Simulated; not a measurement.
AlMe2(PH2) (C2H8AlP) was relaxed with r2SCAN-D4 (def2-SVP) in these states: charge +1 doublet, neutral singlet. The geometries follow in no particular order.

A:

Cartesian coordinates in Å:
```
Al 0.2356 0.2542 0.0520
C -0.4471 1.3434 1.4779
H -1.3934 1.8398 1.2008
H 0.2750 2.1337 1.7432
H -0.6467 0.7557 2.3906
C 1.6709 -0.0683 -1.1815
H 2.2424 -0.9709 -0.9010
H 2.3782 0.7781 -1.1836
H 1.3220 -0.2163 -2.2173
P -1.4785 -1.5354 -0.3610
H -1.4479 -2.5712 -1.3270
H -2.7107 -1.7429 0.3066
```

B:

```csv
atom,x (Å),y (Å),z (Å)
Al1,0.026,-0.133,-0.068
C2,-0.248,-0.121,1.871
H3,-0.589,-1.112,2.222
H4,-0.999,0.616,2.199
H5,0.686,0.087,2.422
C6,-1.118,0.896,-1.278
H7,-1.079,1.975,-1.040
H8,-2.175,0.599,-1.150
H9,-0.870,0.784,-2.346
P10,1.620,-1.601,-0.955
H11,2.128,-0.666,-1.909
H12,2.617,-1.323,0.031
```

Judge from the bond lengths which geometry belongs to which state (an estimate).

A is the charge +1 doublet (Al1–P10 2.512 Å, Al1–C2 1.920 Å, Al1–C6 1.920 Å); B is the neutral singlet (Al1–P10 2.341 Å, Al1–C2 1.959 Å, Al1–C6 1.958 Å).

Time and hardware: of two timed runs behind this (r2SCAN-D4/def2-SVP relaxation; inputs of 12 atoms), the shorter needed 38 s of wall time and the longer 80 s, on 4 threads of Arm Neoverse V1. The hosts were shared, and the program was a development build.
